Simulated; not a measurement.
# Nudged elastic band run: C2H8AlCl

The input (input.yaml):

```yaml
crystal:
  periodic: [false, false, false]
  atoms:
    - { symbol: Al, position_ang: [-0.00122, -0.290022, -0.018316] }
    - { symbol: Cl, position_ang: [-0.020386, -0.840906, 2.047951] }
    - { symbol: C, position_ang: [1.751798, -0.110067, -0.861972] }
    - { symbol: H, position_ang: [2.090813, -1.077319, -1.257857] }
    - { symbol: H, position_ang: [1.730658, 0.591061, -1.705306] }
    - { symbol: H, position_ang: [2.514471, 0.228901, -0.151954] }
    - { symbol: C, position_ang: [-1.748686, -0.095563, -0.870989] }
    - { symbol: H, position_ang: [-2.277629, -1.057511, -0.898512] }
    - { symbol: H, position_ang: [-2.388979, 0.596464, -0.309583] }
    - { symbol: H, position_ang: [-1.674024, 0.272231, -1.901373] }
    - { symbol: H, position_ang: [0.099621, 2.66141, 0.485057] }
    - { symbol: H, position_ang: [0.077962, 2.386321, 1.176354] }
basis:
  gaussian: { orbitals: "6-31G*" }
hamiltonian:
  xc: b3lyp
  dispersion: d4
neb:
  order_check: false
  images: 2
  f_tol: 0.05
  max_iterations: 60
  climbing: true
  final_atoms:
    - { symbol: Al, position_ang: [0.02440602, 0.79563201, -0.50348783] }
    - { symbol: Cl, position_ang: [0.00275437, 0.08648277, 2.22930263] }
    - { symbol: C, position_ang: [1.72709185, -0.06910967, -0.98273233] }
    - { symbol: H, position_ang: [1.67601222, -1.16373803, -0.91935524] }
    - { symbol: H, position_ang: [2.00916367, 0.17161202, -2.01834464] }
    - { symbol: H, position_ang: [2.55711298, 0.26346342, -0.34674685] }
    - { symbol: C, position_ang: [-1.71165974, 0.00251318, -0.98681203] }
    - { symbol: H, position_ang: [-1.71262169, -1.09167024, -0.89350233] }
    - { symbol: H, position_ang: [-2.53548423, 0.38984756, -0.37388538] }
    - { symbol: H, position_ang: [-1.96595375, 0.22592038, -2.03381508] }
    - { symbol: H, position_ang: [0.05692292, 2.31597302, 0.01121024] }
    - { symbol: H, position_ang: [0.02665438, 1.33807359, 2.55166883] }
  initial_path:
    images:
      - { positions_ang: [[-0.00122, -0.290022, -0.018316], [-0.020386, -0.840906, 2.047951], [1.751798, -0.110067, -0.861972], [2.090813, -1.077319, -1.257857], [1.730658, 0.591061, -1.705306], [2.514471, 0.228901, -0.151954], [-1.748686, -0.095563, -0.870989], [-2.277629, -1.057511, -0.898512], [-2.388979, 0.596464, -0.309583], [-1.674024, 0.272231, -1.901373], [0.099621, 2.66141, 0.485057], [0.077962, 2.386321, 1.176354]] }
      - { positions_ang: [[-0.00032203, -0.09940273, -0.00821558], [-0.00639792, -0.30290534, 2.40042523], [1.72123117, -0.03156682, -0.94626086], [2.05410877, -1.05004229, -1.19978025], [1.62298837, 0.54829475, -1.87499906], [2.48851165, 0.43569175, -0.31102796], [-1.7202634, -0.02725839, -0.94885894], [-2.26987438, -0.97005164, -0.81234453], [-2.33659181, 0.78739898, -0.55128837], [-1.56104935, 0.13763407, -2.01877116], [0.08869326, 2.05522429, 0.56412115], [0.07336467, 1.78198336, 1.44050034]] }
      - { positions_ang: [[0.00821997, 0.26248194, -0.16993952], [0.00131553, 0.00622425, 2.46087577], [1.71299579, -0.01791437, -0.9865143], [1.91584184, -1.07884864, -1.08694633], [1.7158236, 0.40847843, -1.97934528], [2.50272564, 0.44721256, -0.37595891], [-1.70792131, 0.00543367, -0.98746661], [-2.08153861, -0.98143805, -0.81067464], [-2.38542689, 0.71852684, -0.5727225], [-1.65835926, 0.12219719, -2.06291852], [0.07446056, 1.94007863, 0.40617223], [0.05626213, 1.43256756, 1.89893862]] }
      - { positions_ang: [[0.02440602, 0.79563201, -0.50348783], [0.00275437, 0.08648277, 2.22930263], [1.72709185, -0.06910967, -0.98273233], [1.67601222, -1.16373803, -0.91935524], [2.00916367, 0.17161202, -2.01834464], [2.55711298, 0.26346342, -0.34674685], [-1.71165974, 0.00251318, -0.98681203], [-1.71262169, -1.09167024, -0.89350233], [-2.53548423, 0.38984756, -0.37388538], [-1.96595375, 0.22592038, -2.03381508], [0.05692292, 2.31597302, 0.01121024], [0.02665438, 1.33807359, 2.55166883]] }
```

Command:

```bash
$ dft run input.yaml --threads 2 --pin off --max-ram 3072MiB --backend cpu --events-out ev --progress --plain --runs-dir out
```

Output, in part (warnings, iteration lines, the closing report on the highest movable image, with atoms numbered from 0):

```
NEB end point (image 0): max|allowed force component| = 8.541e-3 eV/Å (the criterion of neb.relax_end_points is 1.000e-2)
NEB end point (image 3): max|allowed force component| = 2.235e-2 eV/Å (the criterion of neb.relax_end_points is 1.000e-2)
NEB iter   1: max|band force component| = 2.838e0 eV/Å  barrier→ = 2.3255 eV  barrier← = 0.7318 eV  Δτ_max = 0.2000 Å  (100 SCF iters)
NEB iter   2: max|band force component| = 1.516e0 eV/Å  barrier→ = 1.8033 eV  barrier← = 0.2096 eV  Δτ_max = 0.2000 Å  (52 SCF iters)
NEB iter   3: max|band force component| = 4.215e-1 eV/Å  barrier→ = 1.7111 eV  barrier← = 0.1175 eV  CI = image 2  Δτ_max = 0.1125 Å  (52 SCF iters)
NEB iter   4: max|band force component| = 4.371e-1 eV/Å  barrier→ = 1.6889 eV  barrier← = 0.0953 eV  CI = image 2  Δτ_max = 0.0479 Å  (47 SCF iters)
NEB iter   5: max|band force component| = 1.333e-1 eV/Å  barrier→ = 1.6743 eV  barrier← = 0.0806 eV  CI = image 2  Δτ_max = 0.0183 Å  (49 SCF iters)
NEB iter   6: max|band force component| = 2.674e-2 eV/Å  barrier→ = 1.6724 eV  barrier← = 0.0787 eV  CI = image 2  Δτ_max = 0.0000 Å  (98 SCF iters)
Total energy: -21324.80632942 eV, -783.6721781332 hartree
Atom 0 at     0.020895     0.603255    -0.310779 Å, force    -0.019497     0.009688     0.004087 eV/Å
Atom 1 at     0.010785     0.047661     2.274624 Å, force    -0.003915     0.015493    -0.001525 eV/Å
Atom 2 at     1.761368    -0.031147    -0.941314 Å, force     0.007396    -0.003168    -0.019117 eV/Å
Atom 3 at     1.804558    -1.127725    -0.943978 Å, force     0.002355     0.003059     0.000805 eV/Å
Atom 4 at     1.947709     0.297065    -1.973478 Å, force     0.003583    -0.001266     0.010613 eV/Å
Atom 5 at     2.593300     0.333263    -0.328376 Å, force    -0.006611     0.004268     0.009177 eV/Å
Atom 6 at    -1.742632     0.035494    -0.944490 Å, force     0.008877     0.026873    -0.010134 eV/Å
Atom 7 at    -1.851333    -1.055215    -0.905466 Å, force     0.000044    -0.010901     0.001409 eV/Å
Atom 8 at    -2.557831     0.473922    -0.357929 Å, force     0.000191    -0.006235     0.007493 eV/Å
Atom 9 at    -1.896289     0.334532    -1.990719 Å, force    -0.005336    -0.004793     0.006210 eV/Å
Atom 10 at     0.038181     2.055941     0.502220 Å, force     0.009015    -0.020596    -0.002064 eV/Å
Atom 11 at     0.025689     1.297954     1.653185 Å, force     0.003898    -0.012421    -0.006954 eV/Å
Dipole moment:     0.002950     0.062983    -0.222864 e Å
```

It converged. Neighbouring images differ by up to 1.5 eV, so the band resolves the path poorly. Another band between the same ends (7 images) ends at a top of the same energy, where a vibrational analysis finds 1 clearly imaginary mode. So few images can step over the top or miss a turn of the path. The orbitals stay closed-shell, which can raise the energy where a bond breaks towards radicals; this wasn't checked here.

Final band (atoms are numbered from 1 in the order of the input):

| image | path coordinate (Å) | energy (kJ/mol) | H11–H12 (Å) | Al1–H11 (Å) | Cl2–H12 (Å) |
| --- | --- | --- | --- | --- | --- |
| 0 | 0.00 | 0.0 | 0.74 | 3.00 | 3.34 |
| 1 | 1.10 | 18.0 | 0.75 | 2.26 | 2.42 |
| 2 | 2.20 | 161.4 | 1.38 | 1.66 | 1.40 |
| 3 | 3.32 | 153.8 | 2.72 | 1.61 | 1.29 |

Run time: 78 s on 2 threads of Intel(R) Xeon(R) Processor @ 2.50GHz (Skylake/Cascade Lake), with other jobs on the host, peak memory 0.19 GiB.
